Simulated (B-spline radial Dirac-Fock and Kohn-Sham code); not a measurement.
Core and valence levels of Rn⁴⁵⁺

System: Rn⁴⁵⁺, 1s2 2s2 2p6 3s2 3p6 3d10 4s2 4p6 4d5; nuclear rms radius 5.6915 fm (A = 222).

Input of the calculation (task.json; shells as n, l, electrons):

```json
{"items": [{
  "Z": 86,
  "q": 45,
  "cfg": [[1, 0, 2], [2, 0, 2], [2, 1, 6], [3, 0, 2], [3, 1, 6], [3, 2, 10], [4, 0, 2], [4, 1, 6], [4, 2, 5]],
  "A": 222,
  "rrms": 5.6915,
  "do": ["binding"]
}]}
```

Run with: `python xray_run.py task.json out`

Model: Dirac-Fock (average of configuration) total-energy differences with a finite nucleus, the Breit interaction including its frequency dependence, and self-energy and vacuum-polarisation corrections. Program: an atomic code on a B-spline grid. Correlation energy is missing from these numbers. Energies are counted from the vacuum level.

All terms are in eV, carry their sign (relaxation lowers the binding energy) and add up to the binding energy; ⟨r⟩ is the mean radius of the orbital in the initial state.

```tsv
subshell	−ε (Koopmans)	relaxation	Gaunt	retardation	self-energy	vacuum polarisation	binding energy	⟨r⟩ (bohr)
K (1s)	101233.5	-66.94	-422.61	40.58	-261.12	59.33	100582.8	0.015
L1 (2s)	20352.4	-28.34	-50.74	3.94	-40.85	8.85	20245.3	0.062
L2 (2p1/2)	19633.1	-33.45	-84.84	8.53	-2.33	0.78	19521.8	0.051
L3 (2p3/2)	16877.7	-28.80	-55.98	12.68	-3.57	-0.28	16801.8	0.060
M1 (3s)	6635.3	-7.79	-10.65	0.85	-9.76	2.08	6610.0	0.161
M2 (3p1/2)	6315.8	-8.77	-17.50	1.54	-0.79	0.20	6290.4	0.152
M3 (3p3/2)	5670.1	-7.33	-11.39	2.67	-0.96	-0.09	5653.0	0.168
M4 (3d3/2)	5163.6	-9.58	-8.00	0.75	0.65	-0.10	5147.4	0.145
M5 (3d5/2)	5029.3	-8.97	-5.75	0.82	0.30	-0.09	5015.6	0.150
N1 (4s)	2971.8	-1.24	-3.36	0.33	-3.05	0.65	2965.1	0.329
N2 (4p1/2)	2823.7	-1.37	-5.34	0.52	-0.24	0.06	2817.3	0.325
N3 (4p3/2)	2621.4	-1.13	-3.48	0.90	-0.30	-0.03	2617.4	0.350
N4,5 (4d)	2377.9	-1.22	-1.89	0.32	0.13	-0.03	2375.2	0.345
```

For the deepest level, K (1s), the Breit terms make up -0.380 % of the binding energy, QED -0.201 % and orbital relaxation -0.067 %.

Spin-orbit splittings: 2p 2720.0 eV, 3p 637.4 eV, 3d 131.7 eV, 4p 199.9 eV.

Going to the tabulated ground configuration of the next ion removes an electron from N4,5 (4d), computed at 2375.2 eV. NIST lists 2357 ± 4 eV as the ionisation energy of this species (theoretical), -18.24 eV from the computed value. Where a p, d or f shell is open in either ion the computed value averages over both j values and all terms, while the table refers to the lowest levels; that difference holds spin-orbit splitting (largest in heavy or highly charged ions), term energies where several electrons share open shells, and correlation, and it can reach 10 % or more.
